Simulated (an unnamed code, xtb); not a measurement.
## C3H8N2Si3: which of two isomers lies lower

Structure X: `C#C[SiH2]N([SiH3])[SiH2]C#N`, a singlet. Structure Y: `C=C1[SiH2]N([SiH3])[Si@@H]1C#N`, a singlet. Both are isolated molecules in the gas phase, relaxed with B3LYP-D3(BJ)/def2-SVP, each in the lowest conformer that the search found.

Estimate E(Y) − E(X) at the level CCSD(T)/def2-SVP + ΔMP2/def2-TZVPP.

Calculated at CCSD(T)/def2-SVP + ΔMP2/def2-TZVPP: E(Y) − E(X) = −18.2 kcal/mol, so structure Y lies lower.

The same difference at several levels:

```csv
level,geometry,E(Y) − E(X) (kcal/mol),departure from the last row (kcal/mol),"job, with rough time for the two"
B3LYP-D3(BJ)/def2-SVP,B3LYP-D3(BJ)/def2-SVP,−21.5,−3.3,"optimisation, 2.9 min"
HF/def2-SVP,B3LYP-D3(BJ)/def2-SVP,−17.2,+1.0,part of the CCSD(T) run
MP2/def2-SVP,B3LYP-D3(BJ)/def2-SVP,−17.1,+1.1,part of the CCSD(T) run
CCSD(T)/def2-SVP,B3LYP-D3(BJ)/def2-SVP,−18.2,0.0,single point
CCSD(T)/def2-SVP + ΔMP2/def2-TZVPP,B3LYP-D3(BJ)/def2-SVP,−18.2,,"single point, 1.9 min"
```

As drawn, Y has 1 C=C, 1 C–Si, 1 C–H in place of 1 C≡C, 1 Si–H. Structure X has no ring, Y a 4-membered ring.

None of the levels shown reverses the order. The largest departure from CCSD(T)/def2-SVP + ΔMP2/def2-TZVPP is that of B3LYP-D3(BJ)/def2-SVP, 3.3 kcal/mol. A small imaginary or near-zero mode remains, so no thermal terms are given. Levels run at GFN2-xTB geometries aren't shown. The last row adds to CCSD(T) the change of the MP2 difference between the two basis sets, here 0.0 kcal/mol.

The correlated steps freeze 20 core orbitals. Codes used: unnamed code, xtb 6.7.1; the last row on 4 threads of Arm Neoverse V2 on a shared host.
